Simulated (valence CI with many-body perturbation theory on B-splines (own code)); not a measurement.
**E1 line list for Ac LXXVI**

Calculated by configuration interaction combined with many-body perturbation theory (CI+MBPT): four valence electrons over a frozen Dirac-Fock core [Ne], radial functions for each j: 11 s, 11 p, 9 d, 7 f, 5 g, 2 h, 1 i, with the one-electron correlation potential Σ1 (screened to all orders), the two-electron term Σ2, the three-electron term Σ3, Breit, model QED; selected single and double excitations, second order for the rest (own B-spline code, finite nucleus).

No measured spectrum was set against this ion. As an estimate, large intervals hold to a few tenths of a per cent, small ones and those within an open d or f shell to about a per cent.

Lines 101 to 150 of 275 in falling wavelength, among levels below 191.78 Ry, chosen from the strongest by gf and those to the six lowest levels. Wavelengths and rates use the calculated energies. Electric multipoles are in the length gauge, E1 and E2 with the static RPA response of the core. Weak lines are less certain than strong ones. Lines between different terms over intervals too small for the method are left out, as are lines whose strength nearly cancels. The highest levels of a list are the least certain.

Levels are named by their leading jj configuration (3d3/2^4 stands for four electrons in 3d with j = 3/2), which in mixed levels can hold well under half, so a name can repeat and another be missing. Letters in brackets count levels of one name in rising energy.

```csv
λ vac (Å),Upper,Lower,A (s⁻¹),log gf,Branch %
24.84,(3s^2 3d3/2 3d5/2) J=1,(3s^2 3p3/2 3d3/2) J=1,3.86e+11,-0.97,1.8
24.84,(3s 3p1/2 3p3/2 3d5/2) J=1 [b],(3s 3p1/2 3p3/2^2) J=0,4.68e+11,-0.89,12.3
24.64,(3s^2 3d3/2 3d5/2) J=4,(3s^2 3p3/2 3d3/2) J=3,8.17e+11,-0.17,4.7
24.60,(3s^2 3p3/2 3d5/2) J=3,(3s^2 3p3/2^2) J=2,1.44e+12,-0.04,99.5
24.41,(3s 3p1/2 3p3/2 3d5/2) J=4 [c],(3s 3p1/2 3p3/2^2) J=3,5.95e+11,-0.32,10.8
24.26,(3s 3p1/2 3p3/2 3d5/2) J=3 [b],(3s 3p1/2 3p3/2^2) J=2 [a],1.58e+11,-1.01,7.7
24.20,(3s 3p1/2^2 3d5/2) J=2,(3s 3p1/2^2 3p3/2) J=2,1.13e+11,-1.31,15.6
23.93,(3s^2 3p3/2 3d5/2) J=1,(3s^2 3p3/2^2) J=2,1.21e+11,-1.51,11.3
23.49,(3s 3p1/2 3p3/2 3d5/2) J=3 [d],(3s 3p1/2 3p3/2^2) J=3,7.84e+10,-1.34,0.9
23.43,(3s 3p1/2 3p3/2 3d5/2) J=3 [c],(3s 3p1/2 3p3/2^2) J=2 [a],2.00e+11,-0.94,2.3
20.24,(3s^2 3p3/2^2) J=2,(3s^2 3p1/2 3d3/2) J=2,7.91e+08,-3.61,4.2
19.72,(3s^2 3p3/2^2) J=2,(3s 3p1/2^2 3p3/2) J=1,8.10e+09,-2.63,42.7
18.95,(3s^2 3p3/2^2) J=0,(3s 3p1/2^2 3p3/2) J=1,6.99e+09,-3.42,48.9
18.79,(3s^2 3p3/2^2) J=2,(3s 3p1/2^2 3p3/2) J=2,2.76e+09,-3.14,14.5
11.58,(3s 3p1/2 3p3/2 3d3/2) J=2 [a],(3s^2 3p1/2 3d3/2) J=2,1.56e+11,-1.80,19.6
11.53,(3s 3p1/2 3p3/2^2) J=2 [a],(3s^2 3p1/2 3p3/2) J=2,5.55e+10,-2.26,2.1
11.50,(3s 3p1/2 3p3/2 3d5/2) J=2 [a],(3s^2 3p1/2 3d5/2) J=2,1.27e+12,-0.90,62.7
11.48,(3s 3p1/2 3p3/2 3d3/2) J=1 [a],(3s^2 3p1/2 3d3/2) J=2,1.17e+11,-2.16,35.3
11.41,(3s 3p1/2 3p3/2^2) J=2 [a],(3s^2 3p1/2 3p3/2) J=1,2.54e+12,-0.61,97.5
11.41,(3s 3p1/2 3p3/2 3d3/2) J=2 [a],(3s 3p1/2^2 3p3/2) J=1,5.24e+11,-1.29,65.7
11.40,(3s 3p1/2 3p3/2 3d3/2) J=3 [a],(3s^2 3p1/2 3d3/2) J=2,1.20e+11,-1.79,32.3
11.40,(3s 3p1/2 3p3/2 3d3/2) J=2 [c],(3s^2 3p1/2 3d3/2) J=1,5.41e+11,-1.28,2.8
11.34,(3s 3p1/2 3p3/2 3d3/2) J=0 [a],(3s 3p1/2^2 3p3/2) J=1,1.69e+11,-2.49,93.8
11.31,(3s 3p1/2 3p3/2 3d3/2) J=1 [a],(3s 3p1/2^2 3p3/2) J=1,7.41e+06,-6.37,0.0
11.27,(3s 3p1/2 3p3/2^2) J=3,(3s^2 3p1/2 3p3/2) J=2,1.81e+12,-0.62,98.3
11.27,(3s 3p1/2 3p3/2 3d5/2) J=3 [b],(3s^2 3p1/2 3d5/2) J=3,1.31e+12,-0.76,64.1
11.24,(3p1/2^2 3p3/2^2) J=2,(3s^2 3p1/2 3d3/2) J=2,2.53e+11,-1.62,4.8
11.22,(3s 3p1/2 3p3/2 3d5/2) J=4 [b],(3s^2 3p1/2 3d5/2) J=3,7.26e+11,-0.91,58.0
11.20,(3s 3p1/2 3d3/2^2) J=2 [a],(3s 3p1/2^2 3d3/2) J=2,6.44e+11,-1.22,79.0
11.17,(3s 3p1/2 3p3/2 3d5/2) J=2 [b],(3s^2 3p1/2 3d5/2) J=3,1.59e+12,-0.83,47.8
11.09,(3s 3p1/2 3p3/2 3d3/2) J=2 [a],(3s 3p1/2^2 3p3/2) J=2,7.31e+10,-2.17,9.2
11.08,(3s 3p1/2 3p3/2 3d5/2) J=3 [c],(3s^2 3p1/2 3d5/2) J=3,4.15e+11,-1.27,4.7
11.08,(3p1/2^2 3p3/2^2) J=2,(3s 3p1/2^2 3p3/2) J=1,3.45e+12,-0.50,65.7
11.07,(3s 3p1/2 3p3/2 3d3/2) J=2 [d],(3s^2 3p1/2 3d3/2) J=1,7.62e+12,-0.15,31.0
11.06,(3s 3p1/2 3p3/2 3d5/2) J=3 [c],(3s^2 3p1/2 3d5/2) J=2,7.74e+12,0.00,88.1
11.05,(3s 3p1/2 3p3/2 3d5/2) J=4 [c],(3s^2 3p1/2 3d5/2) J=3,4.82e+12,-0.10,87.8
11.04,(3s 3p1/2 3p3/2 3d3/2) J=1 [d],(3s^2 3p1/2 3d3/2) J=1,2.81e+12,-0.81,10.4
11.04,(3s 3p1/2 3p3/2^2) J=0,(3s^2 3p1/2 3p3/2) J=1,3.03e+12,-1.26,99.9
11.01,(3s 3p1/2 3p3/2 3d3/2) J=2 [b],(3s^2 3p1/2 3d3/2) J=2,4.17e+12,-0.42,67.6
11.00,(3s 3p1/2 3p3/2 3d3/2) J=0 [b],(3s^2 3p1/2 3d3/2) J=1,5.58e+12,-0.99,26.7
11.00,(3s 3p1/2 3p3/2 3d3/2) J=1 [a],(3s 3p1/2^2 3p3/2) J=2,1.83e+11,-2.00,55.0
10.99,(3s 3p1/2 3p3/2 3d5/2) J=1 [b],(3s^2 3p1/2 3d5/2) J=2,2.85e+12,-0.81,75.3
10.98,(3s 3p1/2 3p3/2^2) J=2 [b],(3s^2 3p1/2 3p3/2) J=2,5.67e+12,-0.29,93.5
10.95,(3s 3p1/2 3p3/2^2) J=1 [a],(3s^2 3p1/2 3p3/2) J=2,1.29e+10,-3.16,0.3
10.95,(3s 3p1/2^2 3p3/2) J=1,(3s^2 3p1/2^2) J=0,2.90e+12,-0.81,96.8
10.94,(3p1/2^2 3p3/2 3d3/2) J=3,(3s 3p1/2^2 3d3/2) J=2,2.71e+12,-0.47,90.8
10.92,(3s 3p1/2 3p3/2 3d3/2) J=3 [a],(3s 3p1/2^2 3p3/2) J=2,2.13e+11,-1.57,57.5
10.92,(3p1/2^2 3p3/2 3d3/2) J=1,(3s 3p1/2^2 3d3/2) J=2,1.50e+12,-1.09,34.8
10.91,(3p1/2^2 3p3/2 3d3/2) J=0,(3s 3p1/2^2 3d3/2) J=1,2.17e+12,-1.41,92.4
10.90,(3s 3p1/2 3p3/2 3d3/2) J=3 [b],(3s^2 3p1/2 3d3/2) J=2,2.12e+12,-0.58,17.7
```

How does gf follow from A for the line at 10.90 Å?

gf = 1.4992 × (2J+1)_upper × A / σ², with σ = 9171808 cm⁻¹ and 2J+1 = 7: gf = 0.265.

Timing: the run behind this took 2.4 min of wall time on one thread of Intel Xeon 6975P-C (Granite Rapids). The host was shared with other jobs, which can slow a run.
